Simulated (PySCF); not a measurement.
Species: C₉H₉N.
Numbering: `[CH:1]#[C:2]/[C:3]([C:4]#[N:5])=[CH:6]/[CH2:7][C:8](=[CH2:9])[CH3:10]` (hydrogens: H11 on C1; H12 on C6; H13, H14 on C7; H15, H16 on C9; H17, H18, H19 on C10)

Computed with PySCF at PBE0/pcSseg-1, non-relativistic, on one gas-phase PBE0-D3(BJ)/def2-SVP geometry that isn't relaxed in the solvent. The solvent is an IEF-PCM continuum (cavity from Bondi-type radii × 1.2). The model holds no explicit solvent molecules, cavitation or dispersion.

Gas phase at PBE0/pcSseg-1: HOMO -7.50 eV, LUMO -2.06 eV, dipole 3.77 D.

What does the continuum do to the energy, the frontier levels and the dipole at PBE0/pcSseg-1 in benzene and acetonitrile?

```csv
solvent,ε,E(solvent) − E(gas) (kcal/mol),polarisation term (kcal/mol),distortion of the solute (kcal/mol),HOMO (eV),LUMO (eV),dipole (D)
benzene,2.271,-3.35,-3.63,0.28,-7.43,-2.01,4.31
acetonitrile,35.69,-7.32,-8.65,1.33,-7.37,-1.97,5.00
```

The first energy column is the sum of the next two and covers electrostatics alone. From benzene to acetonitrile the lowering changes by a factor 2.18, Onsager's factor (ε − 1)/(2ε + 1) by 2.09 and ε itself by 15.7.

Which radius a makes the point-dipole formula ΔE = −[(ε − 1)/(2ε + 1)]·μ²/a³ give the value in acetonitrile, with the gas-phase dipole?

μ = 1.482 au and |ΔE| = 0.01167 Eh give a = 2.37 Å; the farthest nucleus lies 5.21 Å from the centroid of the nuclei, so such a sphere wouldn't even hold the nuclei. The formula assumes a rigid point dipole at the centre of a sphere.

Which ESP-fitted charges (PBE0/pcSseg-1) respond most in acetonitrile (means over atoms taken as equivalent)?

```
  atoms                      environment  gas (e)  solvent (e)  change
     N5                 nitrile nitrogen   -0.484       -0.574  -0.090
     C7                   allylic carbon   -0.505       -0.578  -0.073
     C6                 alkene CH carbon   +0.079       +0.146  +0.067
     C4                   nitrile carbon   +0.528       +0.585  +0.057
    C10                   allylic carbon   -0.662       -0.702  -0.040
     C3  fully substituted alkene carbon   -0.257       -0.292  -0.035
     C9             terminal =CH2 carbon   -0.646       -0.680  -0.034
     C2                    alkyne carbon   +0.070       +0.040  -0.030
     C8  fully substituted alkene carbon   +0.442       +0.470  +0.028
H13/H14               methylene hydrogen   +0.183       +0.210  +0.027
    H11                  alkyne hydrogen   +0.315       +0.339  +0.024
    H12                 vinylic hydrogen   +0.149       +0.165  +0.016
```

Which Mayer bond orders change most in acetonitrile?

| bond | length (Å) | gas | solvent | change |
| --- | --- | --- | --- | --- |
| C1–C2 | 1.212 | 2.358 | 2.332 | -0.026 |
| C4–N5 | 1.159 | 2.992 | 3.005 | +0.013 |
| C3–C6 | 1.355 | 1.734 | 1.721 | -0.013 |
| C2–C3 | 1.429 | 0.969 | 0.959 | -0.010 |
| C3–C4 | 1.439 | 1.045 | 1.054 | +0.009 |
| C7–H13 | 1.102 | 0.925 | 0.916 | -0.009 |
| C1–H11 | 1.075 | 1.130 | 1.138 | +0.008 |
| C6–C7 | 1.491 | 1.042 | 1.048 | +0.006 |

How do the nuclear quadrupole coupling constants eQVzz/h respond in acetonitrile?

```json
{"nucleus": "14N at N5", "Q (barn)": "0.02044", "gas (MHz)": "-4.52", "solvent (MHz)": "-4.16", "η gas": "0.09", "η solvent": "0.14"}
```

The values belong to the conformer `[CH:1]#[C:2]/[C:3]([C:4]#[N:5])=[CH:6]/[CH2:7][C:8](=[CH2:9])[CH3:10]`: C3–C6–C7–C8 -109°, C6–C7–C8–C9 -111°.

Time and hardware: 3 timed runs behind this (PBE0/pcSseg-1 NMR shielding; inputs of 19 atoms) took 42 to 68 s of wall time each, on one thread of Intel Xeon Platinum 8259CL (where recorded). Some hosts were shared with other jobs, which can slow a run.
